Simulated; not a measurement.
Trial structure: BH2(OH), start shape: trigonal planar.

```xyz
5

B      0.2204     0.3818     0.1758
H      1.3359     0.3818     0.1758
H     -0.3373     1.3478     0.1758
O     -0.5070    -0.8782     0.1758
H     -0.7120    -1.2332    -0.7033
```
Charge 0, spin multiplicity 1.

**Question.** What does the optimisation end at, by Hartree-Fock/def2-TZVP, restricted?

**Answer.** After 16 energy evaluations the energy has fallen by 21.4 kcal/mol and the intended bonds are there, in a shape that is trigonal planar. The end point (Cs): minimum.

Final distances B1–H2 1.190 Å, B1–H3 1.196 Å, B1–O4 1.341 Å; angles at B1 118, 121, 122°.

Bonds are judged by distance (1.2 times the sum of covalent radii, 1.32 for bridging hydrogen, 1.5 where pieces are held stiffly; atoms across a flat four-ring of two O, N, S or halogen bridges, and doubly bridged s-block atoms, are not joined).

The first relaxation and Hessian took roughly 18 core-seconds.
